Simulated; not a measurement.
Neutral protactinium, 91 electrons, occupied as [Rn] 5f3 7s2 (not the ground configuration).

Calculated with a radial shooting solver on a logarithmic mesh with Libxc functionals: scalar-relativistic Kohn-Sham, r2SCAN, spin-polarised, spherical densities, finite nucleus; open shells are filled with parallel spins first (spin-orbit coupling, left out, can overturn this in heavy ions); meta-GGA in the generalised Kohn-Sham scheme; Fermi nuclear charge, rms radius 5.8571 fm.

Energy parts (eV):
part                       energy
total                  -739964.08
kinetic                 865271.90
electron-nucleus      -1868998.65
Hartree                 276366.13
exchange-correlation    -12603.46

Orbitals (lengths in bohr, moments of r in powers of bohr; r(90%) holds 90 % of the orbital's charge):
| orbital | occ. | eigenvalue (eV) | r(90%) |
|---|---|---|---|
| 1s down | 1 | -113007.1 | 0.0257 |
| 1s up | 1 | -113007.1 | 0.0257 |
| 2s down | 1 | -21075.09 | 0.0910 |
| 2s up | 1 | -21075.08 | 0.0910 |
| 2p down | 3 | -17581.72 | 0.0885 |
| 2p up | 3 | -17581.72 | 0.0885 |
| 3s up | 1 | -5312.357 | 0.221 |
| 3s down | 1 | -5312.076 | 0.221 |
| 3p up | 3 | -4336.086 | 0.231 |
| 3p down | 3 | -4335.797 | 0.231 |
| 3d up | 5 | -3470.094 | 0.217 |
| 3d down | 5 | -3469.879 | 0.217 |
| 4s up | 1 | -1349.146 | 0.466 |
| 4s down | 1 | -1349.003 | 0.466 |
| 4p up | 3 | -1028.857 | 0.506 |
| 4p down | 3 | -1028.757 | 0.506 |
| 4d up | 5 | -699.0736 | 0.538 |
| 4d down | 5 | -698.9572 | 0.538 |
| 4f up | 7 | -348.3296 | 0.562 |
| 4f down | 7 | -348.0904 | 0.562 |
| 5s up | 1 | -295.3712 | 0.967 |
| 5s down | 1 | -294.5339 | 0.965 |
| 5p up | 3 | -197.6190 | 1.10 |
| 5p down | 3 | -196.3846 | 1.09 |
| 5d up | 5 | -92.1938 | 1.33 |
| 5d down | 5 | -90.4962 | 1.33 |
| 6s up | 1 | -45.1473 | 2.17 |
| 6s down | 1 | -43.3662 | 2.20 |
| 6p up | 3 | -21.9531 | 2.73 |
| 6p down | 3 | -20.5488 | 2.76 |
| 7s up | 1 | -3.9568 | 6.25 |
| 7s down | 1 | -3.6393 | 6.62 |
| 5f up | 3 | -0.5262 | 3.11 |

The highest occupied level is 5f up at -0.526 eV. The spin density at the nucleus is 13.69 e/bohr^3 (1s 0.13, 2s -0.16, 3s -6.43, 4s 8.05, 5s -30.92, 6s 25.44, 7s 17.57). The electron density at the nucleus is 6.201e+06 e/bohr^3 (large components only). Spin moment in Bohr magnetons: 3.

The run behind this took 0.83 s of wall time on one thread (processor not recorded).
